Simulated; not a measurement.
Results of a calculation; reference values are marked as such.
Question: Pu56+, configuration [Kr] 4d2. Level of theory: non-relativistic Kohn-Sham, TPSS, spin-polarised, spherical densities, point nucleus; open shells are filled with parallel spins first (spin-orbit coupling, left out, can overturn this in heavy ions); meta-GGA in the generalised Kohn-Sham scheme; relativity is left out, which matters for an element this heavy (a radial shooting solver on a logarithmic mesh with Libxc functionals). Some entries of the table are withheld. Estimate them.

orbital,occ.,eigenvalue (eV),<1/r> (bohr^-1),<r^2> (bohr^2)
1s down,1,-108176.7,93.46,0.0003454
1s up,1,-108176.7,93.46,0.0003454
2s up,1,-21368.36,22.20,0.005283
2s down,1,-21364.76,22.21,0.005283
2p up,3,-20788.25,22.24,0.003878
2p down,3,-20785.56,22.24,0.003878
3s up,1,-7569.650,8.928,0.03067
3s down,1,-7568.253,8.931,0.03064
3p up,3,-7296.668,8.882,0.02787
3p down,3,-7295.086,8.884,0.02785
3d up,5,-6799.354,8.806,0.02093
3d down,5,-6796.435,8.806,0.02093
4s up,1,-3702.738,4.545,0.1137
4s down,1,-3694.260,4.539,0.1139
4p up,3,-3576.688,4.496,0.1109
4p down,3,-3568.027,4.490,0.1111
4d up,2,-3354.674,4.402,0.1023
4d down,0,-3345.723,4.399,0.1025
5s up,0,-2187.536,2.720,0.3135
5s down,0,-2184.236,2.717,0.3141
5p up,0,(1),2.691,0.3136
5p down,0,(2),2.688,0.3143

Answer: 
(1) 5p up eigenvalue (eV): -2124.560
(2) 5p down eigenvalue (eV): -2121.264

The run behind this needed 0.13 s of wall time on one thread (processor not recorded).
